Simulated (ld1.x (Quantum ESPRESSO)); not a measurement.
## Logarithmic derivatives: scandium (Sc), TM semilocal

```json
{
 "Element": "Sc (Z = 21)",
 "Generator": "ld1.x (Quantum ESPRESSO) 7.5",
 "Type": "norm-conserving Troullier–Martins (semilocal form)",
 "Functional": "BLYP",
 "Relativity": "scalar-relativistic",
 "Frozen core": "[Ne]",
 "Valence charge": "11",
 "Reference configuration": "3s2 3p6 3d1 4s2 4p0",
 "Partial waves": "3s (bound): rc 1.20 bohr; 3p (bound): rc 1.30 bohr; 3d (bound): rc 1.25 bohr",
 "Local potential": "the d channel",
 "Core correction": "none"
}
```

Occupied shells without a wave of their own: 4s. They enter only through the test configuration that unscreens the potential.

The phase is arctan(r·u′/u) with u = r·R(r), unwrapped; energies in Ry, scanned from -6 to 5 Ry. A pole is an energy at which the radial function vanishes at the test radius. The pseudo phase is shifted by a multiple of π to meet the all-electron one at the reference energy, and phase errors are pseudo minus all-electron; the curves can meet again beyond the range given. Levels narrower than the energy grid can be missing from the lists of poles.

```
channel  radius (bohr)  reference energy (Ry)  poles, all-electron  poles, pseudo  unbroken range about the reference energy with phases within 0.05 rad  phase error 1 Ry above the reference energy (rad)
      s           1.40                  -4.02                -1.09          -1.16                                                              below 4.2                                             -0.001
      p           1.40                  -2.45                 0.80           0.75                                                        the whole range                                             -0.001
      d           1.40                  -0.23                 3.05           3.16                                                        the whole range                                             +0.003
```

Phases in the d channel:

```
E (Ry)  all-electron  pseudo
 -6.00         1.254   1.256
 -5.48         1.236   1.238
 -4.96         1.214   1.216
 -4.44         1.188   1.190
 -3.92         1.155   1.157
 -3.40         1.112   1.114
 -2.88         1.055   1.057
 -2.36         0.973   0.976
 -1.84         0.850   0.852
 -1.32         0.645   0.647
 -0.80         0.285   0.286
 -0.28        -0.266  -0.266
  0.24        -0.786  -0.785
  0.76        -1.108  -1.105
  1.28        -1.294  -1.290
  1.80        -1.411  -1.405
  2.32        -1.491  -1.483
  2.84        -1.550  -1.542
  3.36        -1.598  -1.587
  3.88        -1.639  -1.626
  4.40        -1.675  -1.660
  4.92        -1.710  -1.691
```

Run time: the run behind this took 2.6 s on one thread (processor not recorded).
